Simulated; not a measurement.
def2 core potentials replace the inner electrons of Sn.

Species: C₇H₂₁N₃Sn, SMILES `C[N](C)[Sn]([CH3])([N](C)C)[N](C)C` with one electron removed (charge 1, multiplicity 2).

### Question
Give a relaxed geometry from PBE0-D3(BJ)/def2-SVP.

### Answer
Several could match; the one computed here: the end point of this relaxation, one of several conformers (outside a Z-matrix the atoms follow the SMILES, hydrogens last).
Cartesian coordinates (Å) in one orientation:
```xyz
32

C     -0.421     2.663     0.923
N     -0.744     1.530     0.101
C     -0.886     1.806    -1.301
Sn    -0.242    -0.398     0.719
C     -0.273    -0.561     2.837
N      1.699    -0.135     0.002
C      2.681     0.550     0.795
C      1.927    -0.112    -1.416
N     -1.087    -1.558    -0.691
C     -0.518    -2.871    -0.929
C     -2.528    -1.506    -0.849
H      0.555     3.112     0.647
H     -1.180     3.455     0.792
H     -0.394     2.393     1.988
H     -1.718     2.517    -1.462
H     -1.096     0.885    -1.861
H      0.023     2.281    -1.723
H      0.118    -1.546     3.123
H     -1.311    -0.465     3.182
H      0.343     0.229     3.287
H      2.484     0.433     1.870
H      2.726     1.633     0.559
H      3.687     0.141     0.587
H      1.113    -0.621    -1.950
H      2.017     0.923    -1.804
H      2.879    -0.622    -1.651
H     -0.919    -3.657    -0.259
H      0.578    -2.854    -0.817
H     -0.734    -3.184    -1.965
H     -2.795    -1.783    -1.884
H     -2.909    -0.487    -0.678
H     -3.074    -2.194    -0.174
```
